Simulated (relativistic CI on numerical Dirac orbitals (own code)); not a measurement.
Og XCV: sensitivity of the levels to the model

Base calculation: Dirac-Coulomb-Breit CI, separate exchange-only KLI orbitals for each configuration, model QED (radiative potential, 1s self-energy scaled to tabulated hydrogen-like ionisation energies up to Z = 110 and extrapolated), unscaled Slater integrals.

Configuration list (outside the closed core [Ne]): 3s²3p⁶3d⁶, 3s²3p⁵3d⁷, 3s²3p⁴3d⁸, 3s3p⁶3d⁷, 3p⁶3d⁸, 3s²3p⁶3d⁵4s, 3s3p⁵3d⁸, 3s²3p⁶3d⁵4p, 3s²3p⁶3d⁵4d, 3s²3p⁴3d⁷4s, 3s²3p⁵3d⁶4s, 3s²3p⁶3d⁴4s², 3s²3p⁶3d⁵4f, 3s²3p⁵3d⁵4s², 3s²3p⁶3d⁵5s, 3s3p⁶3d⁶4s. Levels of other configurations are missing.

Variants: (1) Breit term removed. Shifts of the energy above 3s²3p⁶3d⁶ ³F4, in eV, for the lowest level and the first level of each name with at least 55 % of one term (blank where a level changes its place among those of its configuration and J or its character, or is not in the variant):

| Level | Base | Δ(1) |
| --- | --- | --- |
| 3s²3p⁶3d⁶ ³F4 | 0.00 | 0.00 |
| 3s²3p⁶3d⁶ ³P0 | 58.39 | -8.21 |
| 3s²3p⁶3d⁶ ³H6 | 621.70 | +19.37 |
| 3s²3p⁶3d⁶ ³G5 | 624.53 | +15.14 |
| 3s²3p⁶3d⁶ ³F3 | 675.27 | +7.48 |
| 3s²3p⁶3d⁶ ³P1 | 677.46 | +3.07 |
| 3s²3p⁶3d⁶ ⁵D2 | 1239.65 | +14.63 |
| 3s²3p⁶3d⁶ ⁵D0 | 1244.34 | +12.61 |
| 3s²3p⁵3d⁷ ³P°0 | 1249.08 | +8.94 |
| 3s²3p⁶3d⁶ ³H5 | 1250.27 | +24.78 |
| 3s²3p⁶3d⁶ ¹I6 | 1251.98 | +30.04 |
| 3s²3p⁵3d⁷ ³F°4 | 1278.39 | +10.09 |
| 3s²3p⁶3d⁶ ¹S0 | 1375.90 | +10.11 |
| 3s²3p⁵3d⁷ ⁵G°5 | 1851.47 | +24.38 |
| 3s²3p⁵3d⁷ ³I°7 | 1878.17 | +34.41 |
| 3s²3p⁵3d⁷ ³H°6 | 1905.61 | +31.80 |

At this charge energies of transitions that change n are usually good to better than 1 %, and those within a shell (Δn = 0) to a few per cent.

Ionisation energy from the two ground configurations alone: base 14920.4 eV; Breit term removed 14932.5 eV.

LS names give the leading component of a level, which can be under half, so a name can repeat, a term be missing and a line seem to break the LS rules.

Cost: of two timed runs behind this, the shorter took 1.7 s of wall time and the longer 2.7 s, on one thread (processor not recorded).
